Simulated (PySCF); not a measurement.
Shieldings and the share of exact exchange

Molecule: `C1C([SiH2][AsH2])C1`, C3H9AsSi.

Bonds (- single, = double, # triple, : aromatic): As1-Si2 2.377 Å, Si2-C3 1.869 Å, C3-C4 1.510 Å, C4-C5 1.492 Å, C5-C3 1.509 Å. As1 carries H6, H7; Si2 carries H8, H9; C3 carries H10; C4 carries H11, H12; C5 carries H13, H14. H11, H13 are cis to Si2 on the ring; H12, H14 are trans to Si2 on the ring.

GIAO shieldings (ppm, equivalent atoms averaged) in PySCF 2.14 on the PBE0-D3(BJ)/def2-SVP geometry, basis pcSseg-1, gas phase, non-relativistic:

| functional | exact exchange (%) | σ(Si2) | σ(C4/C5) | σ(C3) |
| --- | --- | --- | --- | --- |
| BLYP | 0 | 355.4 | 170.9 | 180.9 |
| BP86 | 0 | 366.2 | 174.9 | 185.4 |
| PBE | 0 | 368.5 | 175.4 | 185.9 |
| PBE0 | 25 | 384.4 | 180.8 | 192.3 |
| mPW1PW91 | 25 | 382.1 | 179.9 | 191.3 |
| BHandHLYP | 50 | 388.4 | 182.1 | 193.7 |
| HF | 100 | 422.5 | 191.6 | 204.5 |

Question: Fit each shielding as a line in the percentage of exact exchange.

Answer: σ(Si2) = 364.7 + 0.57 x (rms 4.9 ppm); σ(C4/C5) = 174.4 + 0.18 x (rms 1.7 ppm); σ(C3) = 184.8 + 0.20 x (rms 1.9 ppm). The functionals also differ in their semilocal parts, which the line can't hold; Hartree–Fock has no correlation at all.

Question: What does the line predict for B3LYP (20 %), and what does the run give?

Answer: σ(Si2): 376.1 predicted, 368.8 computed; σ(C4/C5): 178.0 predicted, 175.8 computed; σ(C3): 188.8 predicted, 186.5 computed ppm.

Timing: 8 timed runs behind this (inputs of 14 atoms) needed 5.3 to 14 s of wall time each (median 13 s), on one thread of AMD EPYC 9R45 or Arm Neoverse V2. Among them: HF/pcSseg-1 NMR shielding, 5.3 s; B3LYP/pcSseg-1 NMR shielding, 8.9 s; PBE0/pcSseg-1 NMR shielding, 13 s; mPW1PW91/pcSseg-1 NMR shielding, 13 s; BP86/pcSseg-1 NMR shielding, 14 s; BLYP/pcSseg-1 NMR shielding, 14 s. Each time covers all that its run computed. The hosts were shared with other jobs.
